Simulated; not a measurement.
A set of 12 reactions (hydrolysis), with CCSD(T)/CBS values in kJ/mol:

```json
{"reaction": "`O/C=N/BF` + H₂O → `OBF` + `N=CO`", "ΔE": "-60.1"}
{"reaction": "`CO[Si](F)(Cl)Cl` + H₂O → `O[Si](F)(Cl)Cl` + CH₃OH", "ΔE": "7.7"}
{"reaction": "`[NH2][Al]([NH2])[F]` + H₂O → `[NH2][Al]([OH])[F]` + NH₃", "ΔE": "-43.2"}
{"reaction": "`C1CCC(C2CCCCC2)CC1` + H₂O → `OC1CCCCC1` + `C1CCCCC1`", "ΔE": "22.5"}
{"reaction": "`O=C(O)[SiH2][SeH]` + H₂O → `O[SiH2][SeH]` + `O=CO`", "ΔE": "-105.7"}
{"reaction": "`[AlH2][CH2][SiH2][SeH]` + H₂O → `OC[SiH2][SeH]` + `[AlH3]`", "ΔE": "174.4"}
{"reaction": "`CB(C)[SiH2]Cl` + H₂O → `CB(C)O` + `[SiH3]Cl`", "ΔE": "-153.7"}
{"reaction": "`[CH3][Al]([OH])[SH]` + H₂O → `[CH3][Al]([OH])[OH]` + H₂S", "ΔE": "-18.7"}
{"reaction": "`BNB(C)N` + H₂O → `CB(N)O` + `BN`", "ΔE": "-37.7"}
{"reaction": "`[F][Ga]([F])[O][SiH3]` + H₂O → `[OH][Ga]([F])[O][SiH3]` + H–F", "ΔE": "14.1"}
{"reaction": "`C=C(F)C(F)=C(F)F` + H₂O → `OC(F)=C(F)F` + `C=CF`", "ΔE": "58.3"}
{"reaction": "`[BH2][AlH][CH2][SiH3]` + H₂O → `[BH2][AlH][OH]` + `C[SiH3]`", "ΔE": "-127.4"}
```

Computed with an electronic-structure code on PBE0-D4/def2-TZVP structures; ΔE is electronic, products minus reactants. CCSD(T)/CBS is the MP2 limit (def2-TZVPP, def2-QZVPP) plus CCSD(T) − MP2 in def2-TZVPP, frozen cores. This one scheme is used for every species. DFT in def2-TZVPP. B3LYP here is the variant with VWN-RPA as its local correlation; programs differ in this. For Ga, Se outer-core shells are correlated without core-valence functions, which leaves a few kJ/mol of doubt a bond. Scalar relativity is left out up to krypton. One conformer a species, not always the lowest. Close contacts that the SMILES don't draw, and that count in the energies: Se···Al 2.70 Å in `[AlH2][CH2][SiH2][SeH]`.

Problem. Give the mean, mean absolute and largest difference (level minus CCSD(T)/CBS, kJ/mol) for: PBE-D4, r2SCAN-D4, PBE0-D4, B3LYP-D4, B2PLYP, r2SCAN, PBE0, HF/def2-TZVPP, SCS-MP2/def2-TZVPP, HF/def2-QZVPP, MP2/def2-QZVPP, SCS-MP2/def2-QZVPP, HF/CBS(def2), MP2/CBS(def2). (Estimate.)

Solution. Computed: 
```csv
level,mean,mean absolute,largest
PBE-D4,1.0,5.6,-11.3
r2SCAN-D4,-3.0,4.4,-16.1
PBE0-D4,0.5,4.3,-9.5
B3LYP-D4,-4.7,6.2,-18.3
B2PLYP,-8.7,9.6,-24.1
r2SCAN,-4.6,5.9,-24.2
PBE0,-3.9,6.1,-27.7
HF/def2-TZVPP,-18.6,20.9,-51.4
SCS-MP2/def2-TZVPP,-5.3,5.9,-12.0
HF/def2-QZVPP,-18.4,21.1,-50.8
MP2/def2-QZVPP,1.1,3.5,9.3
SCS-MP2/def2-QZVPP,-3.6,4.1,-8.8
HF/CBS(def2),-18.4,21.1,-50.8
MP2/CBS(def2),2.3,3.8,12.1
```

The largest T1 diagnostic in the set is 0.016, for `O=CO` (customary mark 0.02).

CCSD(T)/CBS is a level of theory with its own doubt, and the functionals carry their triple-zeta basis error, so these figures describe this set and don't rank the functionals.

Wall times of runs on species here (2 to 34 atoms): PBE-D4/def2-TZVPP single point (37 runs), 0.2 to 16 s each on 2 to 11 threads, plus one NVIDIA H100 GPU for 3 of the runs; r2SCAN-D4/def2-TZVPP single point (37 runs), 0.45 to 16 s each on 2 to 11 threads, plus one NVIDIA H100 GPU for 3 of the runs; CCSD(T)/def2-QZVPP single point (13 runs), 0.75 s to 9.2 min each on 2 threads, plus one NVIDIA H100 GPU for 2 of the runs; PBE0-D4/def2-TZVP vibrational analysis (32 runs), 0.8 s to 4.2 min each on 2 to 8 threads. They ran on various AMD EPYC, Arm Neoverse and Intel Xeon processors (where recorded). Some hosts and some GPUs were shared with other jobs. The program was a development build.
